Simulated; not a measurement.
Values are calculated unless marked as measured or tabulated.
All-electron atom: Xe V in [Kr] 4d10 5s2 5p2.

Level of theory: Dirac Kohn-Sham, exchange-only LDA, spin-unpolarised, spherical densities, point nucleus; open shells are shared between the two j in proportion to 2j + 1 (a radial shooting solver on a logarithmic mesh with Libxc functionals).

Energy parts (eV):
total: -202324.949
kinetic: 215019.758
electron-nucleus: -490055.054
Hartree: 77461.785
exchange: -4751.439

Orbitals (lengths in bohr, moments of r in powers of bohr; r(max) is where P^2 peaks; r(90%) holds 90 % of the orbital's charge):
orbital      occ.  eigenvalue (eV)  r(90%)   <1/r>   r(max)
1s1/2           2        -34354.70  0.0480   58.06  0.01717
2s1/2           2        -5383.962   0.177   13.58  0.09719
2p1/2           2        -5063.426   0.158   13.57  0.07439
2p3/2           4        -4739.229   0.166   12.47  0.07929
3s1/2           2        -1136.808   0.451   4.851   0.2795
3p1/2           2        -1003.345   0.446   4.766   0.2658
3p3/2           4        -941.7979   0.462   4.494   0.2767
3d3/2           4        -706.0678   0.438   4.354   0.2239
3d5/2           6        -693.0457   0.443   4.284   0.2270
4s1/2           2        -241.7555    1.03   1.972   0.6610
4p1/2           2        -194.4431    1.09   1.865   0.6764
4p3/2           4        -182.0185    1.13   1.775   0.7009
4d3/2           4        -105.2779    1.31   1.536   0.7426
4d5/2           6        -103.2596    1.33   1.513   0.7511
4f5/2           0         -25.5677    2.82  0.8217    1.062
4f7/2           0         -25.4664    2.84  0.8158    1.073
5s1/2           2         -60.5909    2.44  0.7716    1.563
5p1/2    0.666667         -48.0224    2.73  0.6880    1.718
5p3/2     1.33333         -46.1276    2.82  0.6622    1.780
5d3/2           0         -28.6574    3.69  0.5069    2.272
5d5/2           0         -28.4177    3.71  0.5025    2.293
6s1/2           0         -24.8514    4.91  0.3756    3.378
6p1/2           0         -20.7353    5.52  0.3365    3.789
6p3/2           0         -20.1894    5.65  0.3275    3.893

The highest occupied level is 5p3/2 at -46.128 eV. For comparison, the ionisation energy in NIST's Atomic Spectra Database is 54.1 eV (semi-empirical). In exact Kohn-Sham theory the highest level is minus the ionisation energy, but local and semilocal functionals leave it too shallow, through self-interaction and a potential that decays too fast; potentials with the right tail come closer. Summed over all electrons, <r^2> = 30.92 bohr^2, which gives a Langevin (diamagnetic) susceptibility term of -24.5 x 10^-6 cm^3/mol. The density falls to 0.001 e/bohr^3 at r = 3.44 bohr.

Beside tabulated values, note that spin-unpolarised runs miss the spin-polarisation part of the exchange energy of open shells.

The calculation behind this needed 0.13 s of wall time on one thread (processor not recorded).
